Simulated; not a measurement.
The numbers below are computed, except where a source is named.
All-electron atom: Db in [Hg] 5f14 6p5 6d3 7s2 7d1 (not the ground configuration).

Level of theory: scalar-relativistic Kohn-Sham, TASK exchange with Perdew-Wang LDA correlation, spin-polarised, spherical densities, finite nucleus; open shells are filled with parallel spins first (spin-orbit coupling, left out, can overturn this in heavy ions); meta-GGA in the generalised Kohn-Sham scheme; Fermi nuclear charge, rms radius 5.96 fm (estimated from 0.836 A^(1/3) + 0.57 fm) (a radial shooting solver on a logarithmic mesh with Libxc functionals).

Energy parts (eV):
| part | energy |
|---|---|
| total | -1073478.51 |
| kinetic | 1351293.44 |
| electron-nucleus | -2798195.79 |
| Hartree | 389703.36 |
| exchange-correlation | -16279.52 |

Orbitals (lengths in bohr, moments of r in powers of bohr; r(max) is where P^2 peaks):
\begin{tabular}{lrrrrrr}
orbital & occ. & eigenvalue (eV) & <r^2> & <r^4> & r(max) & <r> \\ \hline
1s up & 1 & -161830.6 & 0.0001757 & 9.328e-08 & 0.006213 & 0.01105 \\
1s down & 1 & -161830.6 & 0.0001757 & 9.328e-08 & 0.006213 & 0.01105 \\
2s up & 1 & -31998.38 & 0.002577 & 0.00001187 & 0.03880 & 0.04636 \\
2s down & 1 & -31998.23 & 0.002577 & 0.00001187 & 0.03880 & 0.04636 \\
2p up & 3 & -25081.53 & 0.002517 & 0.00001278 & 0.03476 & 0.04522 \\
2p down & 3 & -25081.37 & 0.002517 & 0.00001278 & 0.03476 & 0.04522 \\
3s up & 1 & -8438.341 & 0.01662 & 0.0004190 & 0.1112 & 0.1203 \\
3s down & 1 & -8438.295 & 0.01662 & 0.0004190 & 0.1112 & 0.1203 \\
3p up & 3 & -6569.125 & 0.01903 & 0.0005675 & 0.1176 & 0.1279 \\
3p down & 3 & -6569.077 & 0.01903 & 0.0005674 & 0.1176 & 0.1279 \\
3d up & 5 & -5269.246 & 0.01609 & 0.0004497 & 0.09691 & 0.1174 \\
3d down & 5 & -5269.156 & 0.01609 & 0.0004497 & 0.09691 & 0.1174 \\
4s up & 1 & -2331.180 & 0.07478 & 0.007973 & 0.2464 & 0.2574 \\
4s down & 1 & -2331.059 & 0.07478 & 0.007972 & 0.2464 & 0.2574 \\
4p up & 3 & -1722.431 & 0.09134 & 0.01208 & 0.2704 & 0.2836 \\
4p down & 3 & -1722.305 & 0.09133 & 0.01208 & 0.2704 & 0.2836 \\
4d up & 5 & -1225.159 & 0.09853 & 0.01475 & 0.2728 & 0.2928 \\
4d down & 5 & -1225.008 & 0.09852 & 0.01475 & 0.2728 & 0.2928 \\
4f up & 7 & -738.2433 & 0.09116 & 0.01421 & 0.2317 & 0.2807 \\
4f down & 7 & -738.1036 & 0.09115 & 0.01420 & 0.2317 & 0.2806 \\
5s up & 1 & -569.8506 & 0.2989 & 0.1246 & 0.4971 & 0.5169 \\
5s down & 1 & -569.5457 & 0.2990 & 0.1246 & 0.4972 & 0.5170 \\
5p up & 3 & -371.1644 & 0.3924 & 0.2186 & 0.5613 & 0.5911 \\
5p down & 3 & -370.9325 & 0.3924 & 0.2186 & 0.5614 & 0.5911 \\
5d up & 5 & -195.4169 & 0.5198 & 0.4044 & 0.6217 & 0.6765 \\
5d down & 5 & -195.1629 & 0.5186 & 0.4015 & 0.6218 & 0.6759 \\
5f up & 7 & -33.8270 & 0.9596 & 1.770 & 0.7212 & 0.8965 \\
5f down & 7 & -32.8575 & 0.9215 & 1.590 & 0.7194 & 0.8813 \\
6s up & 1 & -97.6130 & 1.388 & 2.775 & 1.024 & 1.114 \\
6s down & 1 & -96.0121 & 1.356 & 2.629 & 1.019 & 1.102 \\
6p up & 3 & -48.9056 & 2.230 & 7.509 & 1.247 & 1.407 \\
6p down & 2 & -45.6243 & 2.146 & 7.012 & 1.232 & 1.379 \\
6d up & 3 & -10.7369 & 5.215 & 46.00 & 1.723 & 2.124 \\
7s up & 1 & -13.2157 & 8.265 & 99.28 & 2.453 & 2.720 \\
7s down & 1 & -10.4796 & 10.21 & 156.5 & 2.637 & 3.016 \\
7d up & 1 & -0.5386 & 181.7 & 46030 & 12.44 & 12.89 \\
\end{tabular}

The highest occupied level is 7d up at -0.539 eV. The density falls to 0.001 e/bohr^3 at r = 4.47 bohr. Summed over all electrons, <r^2> = 254.1 bohr^2, which gives a Langevin (diamagnetic) susceptibility term of -201 x 10^-6 cm^3/mol. Spin moment in Bohr magnetons: 5. The spin density at the nucleus is 99.9 e/bohr^3 (1s -20.1, 2s -4.4, 3s 6.0, 4s 2.2, 5s 9.2, 6s -180.4, 7s 287.6). The electron density at the nucleus is 2.151e+07 e/bohr^3 (large components only).

Empty levels of this run are not shown, since the potential may be unsettled where no density lies.

Run time: the calculation behind this took 0.52 s of wall time on one thread (processor not recorded).
